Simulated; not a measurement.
Cl₂OTi, triplet, geometry from GFN2-xTB (such geometries of metal compounds can be far from the true shape) (the multiplicity is a formal guess).

The input:
Input:
```yaml
crystal:
  periodic: [false, false, false]
  atoms:
    - {symbol: Ti, position_ang: [-0.25393257, 0.19354860, -0.18169691]}
    - {symbol: Cl, position_ang: [1.67846960, -0.12938756, -1.04236339]}
    - {symbol: Cl, position_ang: [-0.69301964, -0.62172704, 1.74748449]}
    - {symbol: O, position_ang: [-1.39576661, 1.06385988, -0.99871585]}
basis:
  gaussian:
    orbitals: STO-3G
hamiltonian:
  xc: hf
correlation: {active_space: {window: {electrons: 2, orbitals: 4}}}
magnetization: {spin_polarized: false, initial_magnetization: 2}
```

**Question.** What is the computed total energy (CASSCF(2,4)/STO-3G run with an electronic-structure code)?

**Answer.** -1822.9966 Eh

**Question.** Estimate the number of basis functions that CASSCF(2,4)/STO-3G returns for this input.

**Answer.** 41
